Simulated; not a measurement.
Polarisabilities and homonuclear dispersion coefficients (atomic units). Code: a radial shooting solver on a logarithmic mesh with Libxc functionals. Model: scalar-relativistic Kohn-Sham, exchange-only LDA, spin-polarised, spherical densities, finite nucleus; open shells are filled with parallel spins first (spin-orbit coupling, left out, can overturn this in heavy ions); Fermi nuclear charge, rms radius of each element as measured or else 0.836 A^(1/3) + 0.57 fm. Response by self-consistent Sternheimer equations with the Hartree and adiabatic exchange-only LDA kernel, the relativistic mass of each level held fixed and spin-orbit coupling left out. For heavy and open-shell atoms this level of theory can miss by tens of per cent. "Uncoupled" leaves out the induced potential. Quadrupole and octupole values are given only where no p, d or f shell is open.

| species | configuration | alpha1 (bohr^3) | alpha1, uncoupled | alpha2 (bohr^5) | alpha3 (bohr^7) | C6 | C8 | recommended alpha1 |
|---|---|---|---|---|---|---|---|---|
| Ac+ | [Rn] 7s2 | 100.4 | 182.1 | 2731 | 36370 | 1434 | 135900 | - |
| Zn | [Ar] 3d10 4s2 | 39.14 | 70.61 | 357.3 | 6209 | 285.9 | 14330 | 38.67 +/- 0.3 |
| Sb | [Kr] 4d10 5s2 5p3 | 52.36 | 79.37 | - | - | 587.4 | - | 43 +/- 2 |
| Pb | [Hg] 6p2 | 79.14 | 110.7 | - | - | 934.2 | - | 47 +/- 3 |
| V | [Ar] 3d3 4s2 | 96.80 | 179.0 | - | - | 1035 | - | 87 +/- 10 |

Recommended values: Schwerdtfeger and Nagle, table of static dipole polarisabilities (2023 update), measured or computed.

Cost: 5 timed runs behind this needed 0.81 to 2.3 s of wall time each (median 1.5 s), on one thread (processor not recorded).
